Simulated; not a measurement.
Mt I, 109 electrons, occupied as [Rn] 5f14 6d7 7s2 (a chosen configuration; the ground configuration is not known).

Calculated with a radial shooting solver on a logarithmic mesh with Libxc functionals: Dirac Kohn-Sham, PBE, spin-unpolarised, spherical densities, finite nucleus; open shells fill j = l - 1/2 first; Fermi nuclear charge, rms radius 6.02 fm (estimated from 0.836 A^(1/3) + 0.57 fm).

Energy parts (hartree):
| part | energy |
|---|---|
| total | -43950.3703 |
| kinetic | 60893.6124 |
| electron-nucleus | -120013.4015 |
| Hartree | 15834.4693 |
| exchange-correlation | -665.0505 |

Orbitals (lengths in bohr, moments of r in powers of bohr; r(90%) holds 90 % of the orbital's charge):
| orbital | occ. | eigenvalue (hartree) | <r^2> | r(90%) | small-component weight |
|---|---|---|---|---|---|
| 1s1/2 | 2 | -6533.338 | 0.0001552 | 0.0196 | 1.92e-01 |
| 2s1/2 | 2 | -1309.595 | 0.002214 | 0.0684 | 4.71e-02 |
| 2p1/2 | 2 | -1274.546 | 0.001442 | 0.0579 | 4.76e-02 |
| 2p3/2 | 4 | -932.9266 | 0.002591 | 0.0751 | 3.67e-02 |
| 3s1/2 | 2 | -347.8848 | 0.01456 | 0.167 | 1.65e-02 |
| 3p1/2 | 2 | -330.8138 | 0.01276 | 0.159 | 1.66e-02 |
| 3p3/2 | 4 | -248.7536 | 0.01873 | 0.190 | 1.33e-02 |
| 3d3/2 | 4 | -221.8988 | 0.01375 | 0.168 | 1.32e-02 |
| 3d5/2 | 6 | -207.3906 | 0.01528 | 0.177 | 1.25e-02 |
| 4s1/2 | 2 | -97.55036 | 0.06565 | 0.345 | 6.37e-03 |
| 4p1/2 | 2 | -89.26675 | 0.06387 | 0.343 | 6.29e-03 |
| 4p3/2 | 4 | -66.15584 | 0.08822 | 0.402 | 5.04e-03 |
| 4d3/2 | 4 | -53.20909 | 0.08420 | 0.399 | 4.81e-03 |
| 4d5/2 | 6 | -49.36735 | 0.09123 | 0.415 | 4.55e-03 |
| 4f5/2 | 6 | -32.34629 | 0.07904 | 0.399 | 4.20e-03 |
| 4f7/2 | 8 | -31.22952 | 0.08216 | 0.406 | 4.09e-03 |
| 5s1/2 | 2 | -24.37937 | 0.2573 | 0.675 | 2.36e-03 |
| 5p1/2 | 2 | -20.74089 | 0.2684 | 0.693 | 2.26e-03 |
| 5p3/2 | 4 | -14.28818 | 0.3687 | 0.812 | 1.75e-03 |
| 5d3/2 | 4 | -8.97684 | 0.4232 | 0.882 | 1.51e-03 |
| 5d5/2 | 6 | -8.04918 | 0.4602 | 0.920 | 1.41e-03 |
| 6s1/2 | 2 | -4.06201 | 1.122 | 1.42 | 6.59e-04 |
| 6p1/2 | 2 | -2.81824 | 1.312 | 1.54 | 5.65e-04 |
| 5f5/2 | 6 | -1.89196 | 0.6916 | 1.17 | 9.68e-04 |
| 5f7/2 | 8 | -1.71150 | 0.7283 | 1.20 | 9.26e-04 |
| 6p3/2 | 4 | -1.59244 | 1.989 | 1.91 | 3.75e-04 |
| 7s1/2 | 2 | -0.29367 | 8.348 | 4.00 | 8.51e-05 |
| 6d3/2 | 4 | -0.25894 | 4.259 | 2.93 | 1.84e-04 |
| 6d5/2 | 3 | -0.17908 | 5.222 | 3.27 | 1.52e-04 |

The highest occupied level is 6d5/2 at -4.873 eV. The density falls to 0.001 e/bohr^3 at r = 4.55 bohr. Summed over all electrons, <r^2> = 82.10 bohr^2, which gives a Langevin (diamagnetic) susceptibility term of -65 x 10^-6 cm^3/mol.

Run time: the calculation behind this took 0.29 s of wall time on one thread (processor not recorded).
